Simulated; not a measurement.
Results of a calculation; reference values are marked as such.
All-electron atom: the neptunium ion Np83+ in [Ne]. Level of theory: Dirac Kohn-Sham, PBE, spin-unpolarised, spherical densities, finite nucleus; Fermi nuclear charge, rms radius 5.7436 fm (a radial shooting solver on a logarithmic mesh with Libxc functionals).

Normalised radial functions P(r) = r R(r) (large component), r in bohr:

```
   r/bohr * 2s1/2 (the largest magnitude, 4.28, reaches the edge; | marks zero)
0.0007122                             |     *
0.0008561                             |      *
 0.001037                             |       *
 0.001247                             |        *
 0.001511                             |         *
 0.001816                             |          *
 0.002183                             |           *
 0.002645                             |            *
 0.003179                             |             *
 0.003821                             |             *
  0.00463                             |              *
 0.005566                             |              *
  0.00669                             |              *
 0.008106                             |            *
 0.009744                             |          *
  0.01181                             |       *
  0.01419                             |   *
  0.01706                            *|
  0.02067                      *      |
  0.02484               *             |
  0.02986         *                   |
  0.03618     *                       |
  0.04349  *                          |
  0.05228  *                          |
  0.06335     *                       |
  0.07614          *                  |
  0.09226                *            |
   0.1109                     *       |
   0.1333                         *   |
   0.1615                            *|
   0.1942                             *
```

2s1/2: eigenvalue -30512 eV, 1 radial node at r = 0.0164 bohr, <r> = 0.0548 bohr, 90 % of the charge inside 0.0867 bohr.

Cost: the run behind this took 0.04 s of wall time on one thread (processor not recorded).
